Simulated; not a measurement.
Results at the PBE0-D4/def2-TZVP geometry: HOMO–LUMO gap (PBE0/def2-TZVPP) 5.84 eV; HOMO energy (ωB97M-V/def2-TZVPP) -8.79 eV; HOMO–LUMO gap (ωB97M-V/def2-TZVPP) 10.03 eV.

Problem. Which molecule gave them?
A. `C=C1OC=C[SiH2]1`
B. `[F][Zn][GeH]1[CH2][SiH2]1`
C. `NC/N=C/S`
D. `N=[CH][AlH2]`

Solution. A. The others give `N=[CH][AlH2]`: 4.96, -9.28, 9.04; `NC/N=C/S`: 6.67, -9.21, 11.04; `[F][Zn][GeH]1[CH2][SiH2]1`: 5.47, -8.70, 8.99.

Wall-clock times of runs on species here: PBE0-D4/def2-TZVP vibrational analysis (3 runs), 42 s to 2.1 min each. They ran on 2 to 4 threads of AMD EPYC 7R13 or Arm Neoverse V2 (where recorded), plus one NVIDIA H100 GPU for one of the runs. Some shared hosts and GPUs; development build.
